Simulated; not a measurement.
Total energies of Cu(CO)(NH2) (CH₂CuNO) from the program at r2SCAN-D4/def2-TZVPD, gas phase (1 Eh = 27.2114 eV = 2625.5 kJ/mol). The reference geometry is relaxed at B3LYP-D4/def2-SVP.

```
atom   x (Å)   y (Å)   z (Å)
 Cu1  -0.246  -0.142   0.111
  C2  -1.417  -0.994   1.185
  O3  -2.123  -1.530   1.900
  N4   0.924   0.708  -0.956
  H5   1.118   1.704  -0.885
  H6   1.744   0.254  -1.354
```

```csv
state,geometry,energy (Eh)
charge 0 singlet,reference,-1809.81255
charge -1 doublet,reference,-1809.81756
free Cu atom (doublet),–,-1640.46810
free C atom (triplet),–,-37.83299
free O atom (triplet),–,-75.05928
free N atom (quartet),–,-54.58108
free H atom (doublet),–,-0.49993
```

Q: Work out the vertical electron affinity, to the doublet.

A: E(charge 0 singlet) − E(charge -1 doublet) = -1809.81255 − (-1809.81756) = 0.00501 Eh = 0.14 eV.

Q: What is the binding energy per atom against free atoms?

A: Atoms: 1 × (-1640.46810) + 1 × (-37.83299) + 1 × (-75.05928) + 1 × (-54.58108) + 2 × (-0.49993) = -1808.94131 Eh. Binding: -1808.94131 − (-1809.81255) = 0.87124 Eh = 23.71 eV, or 3.95 eV for each of 6 atoms (no zero-point energy, no counterpoise term).

At r2SCAN-D4/def2-TZVPD the highest occupied level of the charge -1 doublet lies above zero (up to 2.31 eV). By energy differences its removal costs 0.14 eV (vertical, to the charge 0 singlet, at r2SCAN-D4/def2-TZVPD); a positive level beside a positive removal energy at the same level points to self-interaction error.

Of two timed runs behind this (r2SCAN-D4/def2-TZVPD single point; inputs of 6 atoms), the shorter needed 3.3 s of wall time and the longer 7.5 s, on 4 threads of Arm Neoverse V2. Launch command: `dft run in.yaml --threads 4 --pin off --events-out ev --progress --plain --max-ram 3916MiB`. The hosts were shared, and the program was a development build.
